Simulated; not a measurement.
Consider the cleavage of the Zn–Si bond: `O[SiH2][SiH2][ZnH]` + H–F → `[F][ZnH]` + `O[SiH2][SiH3]`.

Calculated with an electronic-structure code (gas phase, PBE0-D4/def2-TZVP geometries, no zero-point term in ΔE). CBS: MP2 limit from def2 TZ/QZ plus the TZ coupled-cluster correction, frozen cores. This one scheme is used for every species. DFT in def2-TZVPP. Scalar relativity is left out up to krypton. Each species was taken in one conformer, which may not be the lowest.

| level | ΔE (eV) |
| --- | --- |
| PBE-D4 | -0.48 |
| ωB97M-V | -0.61 |
| r2SCAN | -0.63 |
| CAM-B3LYP | -0.76 |
| CCSD(T)/def2-SVP | -0.65 |
| SCS-MP2/def2-TZVPP | -0.69 |
| CCSD(T)/def2-TZVPP | -0.59 |
| SCS-MP2/def2-QZVPP | -0.71 |

Question: What does CCSD(T)/CBS give? (Estimate.)

Answer: the program gave: -0.60 eV. The listed levels differ from it by 0.12, -0.01, -0.03, -0.16, -0.05, -0.09, 0.01, -0.11 eV.

Largest T1 diagnostic among the species: 0.018.

At CCSD(T), def2-SVP lies −0.05 eV from the extrapolated value and def2-TZVPP +0.01 eV. In def2-TZVPP, CCSD(T) changes the Hartree–Fock value by +0.24 eV (the triples alone add +0.04 eV) and MP2 by +0.23 eV.

Wall times of runs on species here (2 to 10 atoms): CCSD(T)/def2-QZVPP single point, 0.75 s on 2 threads; PBE0-D4/def2-TZVP vibrational analysis (4 runs), 1.2 s to 3 min each on 2 to 4 threads. They ran on AMD EPYC 7R13 or Arm Neoverse V1 (where recorded). Some hosts were shared, so the times are rough. The program was a development build.
